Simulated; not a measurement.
The numbers below are computed, except where a source is named.
Charge is removed step by step from the 6p down level of neutral roentgenium, starting from [Hg] 5f14 6p(up 3, down 3) 6d10 7s1. Level of theory: scalar-relativistic Kohn-Sham, PBE, spin-polarised, spherical densities, point nucleus; open shells are filled with parallel spins first (spin-orbit coupling, left out, can overturn this in heavy ions) (a radial shooting solver on a logarithmic mesh with Libxc functionals).

removed (e)  E - E(0) (eV)  eigenvalue (eV)  E minus straight line (eV)
0                    0.000          -55.986                       0.000
0.25                14.310          -58.746                      -1.088
0.5                 29.326          -61.635                      -1.471
0.75                45.078          -64.639                      -1.117
1                   61.594          -67.744                       0.000

Removing the whole electron costs 61.594 eV by Delta-SCF, against 55.986 eV from minus the eigenvalue at the starting occupation. Slater's transition state (half an electron removed) gives 61.635 eV. Integrating minus the eigenvalue over the occupation (Janak's theorem) gives 61.711 eV. In this scalar-relativistic scheme the density is built from large components alone, so the theorem holds only approximately. The mean slope of the eigenvalue, de/dn, is 11.8 eV per electron.

Cost: 5 timed runs behind this took 0.56 to 0.59 s of wall time each (median 0.59 s), on one thread (processor not recorded).
